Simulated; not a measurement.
The numbers below are computed, except where a source is named.
Bk74+, configuration [Ar] 3d5. Level of theory: non-relativistic Kohn-Sham, LDA (Slater exchange, Perdew-Wang correlation), spin-unpolarised, spherical densities, point nucleus; relativity is left out, which matters for an element this heavy (a radial shooting solver on a logarithmic mesh with Libxc functionals).

Normalised radial functions P(r) = r R(r), r in bohr:

```
   r/bohr * 3s, o 3d (the largest magnitude, 2.97, reaches the edge; | marks zero, & curves that meet)
 0.001373                             o   *
 0.001535                             o   *
 0.001717                             o   *
 0.001905                             o    *
 0.002131                             o    *
 0.002365                             o     *
 0.002645                             o     *
 0.002958                             o     *
 0.003283                             o      *
 0.003672                             o      *
 0.004074                             o       *
 0.004557                             o       *
 0.005097                             o        *
 0.005656                             o        *
 0.006326                             o         *
 0.007019                             o         *
 0.007851                             o         *
 0.008781                             o         *
 0.009744                             o        *
   0.0109                             o        *
  0.01209                             |o      *
  0.01353                             |o     *
  0.01513                             |o   *
  0.01679                             | o *
  0.01878                             |*o
    0.021                            *|  o
   0.0233                         *   |  o
  0.02607                      *      |   o
  0.02892                    *        |    o
  0.03235                 *           |      o
  0.03618               *             |       o
  0.04015             *               |         o
  0.04491             *               |           o
  0.04983             *               |             o
  0.05574               *             |                o
  0.06234                   *         |                  o
  0.06917                       *     |                     o
  0.07737                             *                       o
  0.08585                             |     *                   o
  0.09603                             |            *             o
   0.1074                             |                  *       o
   0.1192                             |                      *  o
   0.1333                             |                        o*
   0.1479                             |                      o   *
   0.1654                             |                  o      *
   0.1851                             |               o      *
   0.2053                             |           o      *
   0.2297                             |        o    *
   0.2548                             |     o   *
    0.285                             |   o *
   0.3188                             | o *
   0.3538                             |o*
   0.3957                             |&
   0.4391                             &
   0.4911                             &
```

3s: eigenvalue -10003.3 eV, 2 radial nodes at r = 0.0200, 0.0772 bohr, <r> = 0.154 bohr, 90 % of the charge inside 0.223 bohr. 3d: eigenvalue -9350.4 eV, 0 radial nodes, <r> = 0.125 bohr, 90 % of the charge inside 0.189 bohr.

Cost: the run behind this took 0.06 s of wall time on one thread (processor not recorded).
